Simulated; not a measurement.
Reactions of BClF$_{2}$H$_{2}$OSi (`OB[Si](F)(F)Cl`).

Isolated molecules relaxed with PBE0-D4/def2-TZVP; ΔE leaves out vibrations. CCSD(T)/CBS adds triple-zeta CCSD(T) − MP2 to the extrapolated MP2 energy (def2 sets, frozen cores). This one scheme is used for every species. Functionals use def2-TZVPP. One conformer a species, not always the lowest. Close contacts that the SMILES don't draw, and that count in the energies: S···B 2.14 Å in `BCSBO`.

```
                                                                   reaction  CCSD(T)/CBS(def2) (kJ/mol)
            `OB[Si](F)(F)Cl` + `S[SiH2]Cl` → `F[Si](F)(Cl)S[SiH2]Cl` + `BO`                         -81
                           `OB[Si](F)(F)Cl` + HCl → `F[Si](F)(Cl)Cl` + `BO`                        -113
                         `OB[Si](F)(F)Cl` + `OBF` → `OBOBF` + `F[SiH](F)Cl`                           ?
                         `OB[Si](F)(F)Cl` + `BCS` → `BCSBO` + `F[SiH](F)Cl`                        -129
                        `OB[Si](F)(F)Cl` + ethane → `CC[Si](F)(F)Cl` + `BO`                           ?
                          `OB[Si](F)(F)Cl` + CH₃SH → `CSBO` + `F[SiH](F)Cl`                         -98
`OB[Si](F)(F)Cl` + `O[SiH](F)[SiH3]` → `F[Si](F)([SiH3])Cl` + `OB[SiH](O)F`                           3
                            `OB[Si](F)(F)Cl` + HCl → `OBCl` + `F[SiH](F)Cl`                           ?
                   `OB[Si](F)(F)Cl` + `CSC=N` → `CSC(=N)BO` + `F[SiH](F)Cl`                         -38
      `OB[Si](F)(F)Cl` + `OB(F)O[SiH3]` → `OBB(O)F` + `F[Si](F)(Cl)O[SiH3]`                          -1
```

**Question.** Fill in the missing values. (Best estimate.)

**Answer.** Computed: `OB[Si](F)(F)Cl` + `OBF` → `OBOBF` + `F[SiH](F)Cl`: -134.3 kJ/mol; `OB[Si](F)(F)Cl` + ethane → `CC[Si](F)(F)Cl` + `BO`: -30.9 kJ/mol; `OB[Si](F)(F)Cl` + HCl → `OBCl` + `F[SiH](F)Cl`: -120.7 kJ/mol.

Largest T1 diagnostic: 0.015, for `CSC(=N)BO`.

Wall-clock times of runs on species here (2 to 12 atoms): PBE0-D4/def2-TZVPP single point (24 runs), 0.2 to 8 s each on 2 to 4 threads, plus one NVIDIA H100 GPU for one of the runs; PBE0-D4/def2-TZVP vibrational analysis (22 runs), 1.5 s to 5 min each on 2 to 4 threads, plus one NVIDIA H100 GPU for one of the runs. They ran on various AMD EPYC, Arm Neoverse and Intel Xeon processors (where recorded). Some hosts and some GPUs were shared, and the program was a development build.
